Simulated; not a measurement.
**Ligand exchange: C2H9FSi2 + C2H6O → C2H10OSi2 + C2H5F**

Species: C2H9FSi2 `CC[SiH](F)[SiH3]`, singlet; C2H6O `CCO`, singlet; C2H10OSi2 `CC[SiH](O)[SiH3]`, singlet; C2H5F `CCF`, singlet. The partners trade F for OH: Si–F and C–OH bonds give way to Si–OH and C–F.

Shapes, held fixed at every level: PBE0-D4/def2-TZVP. Flexible molecules stand in one conformer, not always the lowest. Programs: an electronic-structure code. Electronic energies: no zero-point or thermal term.

| level | kind | ΔE (kJ/mol) | less CCSD(T)/CBS estimate |
| --- | --- | --- | --- |
| HF/def2-TZVPP | Hartree–Fock | +35.6 | -2.7 |
| r2SCAN-D4/def2-TZVPP | meta-GGA | +35.3 | -3.0 |
| B3LYP-D4/def2-TZVPP | global hybrid | +34.4 | -3.9 |
| PBE0-D4/def2-TZVPP | global hybrid | +35.4 | -2.9 |
| B2PLYP/def2-TZVPP | double hybrid | +36.5 | -1.8 |
| MP2/def2-TZVPP | perturbation theory | +37.9 | -0.4 |
| CCSD(T)/def2-TZVPP | coupled cluster or CI | +36.8 | -1.5 |
| CCSD(T)/CBS estimate | coupled cluster or CI | +38.3 | 0.0 |

The highest level, CCSD(T)/CBS estimate, gives ΔE = +38.3 kJ/mol; the levels span +34.4 to +38.3. The column of differences is taken from that level and isn't an error. No measured value is set beside it here. The CBS estimate extrapolates MP2 from def2-TZVPP and def2-QZVPP and adds CCSD(T) − MP2 in the triple-zeta set, cores frozen.

Timing: 23 of the runs behind this (inputs of 8 to 15 atoms) took 1.6 s to 8 min of wall time each (median 7.5 s), on 2 to 4 threads of AMD EPYC 7R13 or Intel Xeon Platinum 8175M (where recorded), plus one NVIDIA H100 GPU for 5 of the runs. Some hosts and some GPUs were shared with other jobs. The program was a development build.
